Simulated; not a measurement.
Species: Ar2+. Configuration: [Ne] 3s2 3p4. All-electron calculation, Dirac Kohn-Sham, RPBE, spin-unpolarised, spherical densities, point nucleus; open shells fill j = l - 1/2 first. Program: a radial shooting solver on a logarithmic mesh with Libxc functionals.

Spin-orbit splittings of the eigenvalues, e(l+1/2) - e(l-1/2), with zeta = 2 splitting/(2l+1) and mean radii in bohr:

| shell | occ. | splitting (eV) | zeta (eV) | <r> j=l-1/2 | <r> j=l+1/2 |
|---|---|---|---|---|---|
| 2p | 6 | 2.239 | 1.493 | 0.3744 | 0.3767 |
| 3p | 4 | 0.2207 | 0.1471 | 1.464 | 1.470 |

Cost: the run behind this took 0.09 s of wall time on one thread (processor not recorded).
